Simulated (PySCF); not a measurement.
# Induced dipoles and field energies

Species: C7H12GaN.
Cartesian coordinates in Å at the PBE0-D3(BJ)/def2-SVP level; atoms count from 1:
```
atom  x, y, z in Å
C1    -3.1669   -0.7483    0.2997
C2    -2.4540    0.5650   -0.0180
C3    -0.9611    0.4136    0.0073
C4    -0.2478    0.0272   -1.1326
C5     1.1257   -0.1547   -1.0559
N6     1.8061    0.0286    0.0791
Ga7    3.9101   -0.2151    0.1236
C8     1.1441    0.3960    1.1802
C9    -0.2287    0.5976    1.1848
H10   -2.8987   -1.5312   -0.4258
H11   -4.2586   -0.6175    0.2713
H12   -2.8937   -1.1161    1.3004
H13   -2.7654    0.9265   -1.0107
H14   -2.7530    1.3362    0.7093
H15   -0.7602   -0.1320   -2.0840
H16    1.7154   -0.4614   -1.9242
H17    4.0425   -1.3016   -1.0238
H18    4.0594   -0.6806    1.6322
H19    4.3756    1.2592   -0.2239
H20    1.7482    0.5250    2.0824
H21   -0.7258    0.8996    2.1093
```

Level: CAM-B3LYP/def2-SVPD (PySCF); nuclei fixed, core orbitals frozen in the response. Permanent dipole (-7.648, 0.738, -0.124) D (1 au = 2.5417 D). Static polarisability (au):

```
x   158.72  -2.81   0.46
y    -2.81  94.27   6.41
z     0.46   6.41 118.56
```

Only the terms in μ and α are kept: μ(F) = μ + αF and ΔE = −μ·F − ½ F·αF.

Problem. A field of 0.008 au (0.411 V/Å) is applied along each axis in both senses. Find the induced dipole, the size of the total dipole and the two energy terms.

Solution. 
```json
{"field along": "+x", "induced x (D)": "3.227", "induced y (D)": "-0.057", "induced z (D)": "0.009", "total size (D)": "4.474", "−μ·F (kJ/mol)": "+63.200", "−½F·αF (kJ/mol)": "-13.335"}
{"field along": "−x", "induced x (D)": "-3.227", "induced y (D)": "0.057", "induced z (D)": "-0.009", "total size (D)": "10.905", "−μ·F (kJ/mol)": "-63.200", "−½F·αF (kJ/mol)": "-13.335"}
{"field along": "+y", "induced x (D)": "-0.057", "induced y (D)": "1.917", "induced z (D)": "0.130", "total size (D)": "8.150", "−μ·F (kJ/mol)": "-6.099", "−½F·αF (kJ/mol)": "-7.920"}
{"field along": "−y", "induced x (D)": "0.057", "induced y (D)": "-1.917", "induced z (D)": "-0.130", "total size (D)": "7.686", "−μ·F (kJ/mol)": "+6.099", "−½F·αF (kJ/mol)": "-7.920"}
{"field along": "+z", "induced x (D)": "0.009", "induced y (D)": "0.130", "induced z (D)": "2.411", "total size (D)": "8.021", "−μ·F (kJ/mol)": "+1.025", "−½F·αF (kJ/mol)": "-9.961"}
{"field along": "−z", "induced x (D)": "-0.009", "induced y (D)": "-0.130", "induced z (D)": "-2.411", "total size (D)": "8.089", "−μ·F (kJ/mol)": "-1.025", "−½F·αF (kJ/mol)": "-9.961"}
```

Problem. For the field (0.0080, 0.0040, -0.0064) au, what is the induced dipole, and what angle does it make with the field?

Solution. αF = (3.191, 0.797, -1.854) D, at 12.2° to the field. The polarisability along this direction, F·αF/F², is 132.01 au, against a mean of 123.85 au.

Problem. Which field along μ doubles the dipole in that direction (linear response)?

Solution. The polarisability along the dipole is 158.65 au, so F = 3.0233 au / 158.65 au = 0.0191 au = 0.98 V/Å; higher-order terms are ignored.

Problem. What field makes μF equal to kT at 200 K?

Solution. kT = 0.6334 × 10⁻³ Eh, so F = 0.000209 au = 1.08 MV/cm.

Problem. A unit point charge sits 10 Å away. Estimate the induction energy −αe²/2R⁴ with the mean polarisability, treating the molecule as a point.

Solution. R = 18.90 bohr, so the energy is −123.8/(2 × 18.90⁴) Eh = -1.27 kJ/mol. The charge–dipole term at its most favourable orientation, −μe/R², is -22.2 kJ/mol.

Isolated species at its PBE0-D3(BJ)/def2-SVP geometry (one conformer only). The calculation is non-relativistic, for gallium too.

Run time: the TDDFT CAM-B3LYP/def2-SVPD run behind this (21 atoms in its input) needed 5.4 min on one thread of Arm Neoverse V2, with a peak memory of 1.7 GiB. The host was shared with other jobs.
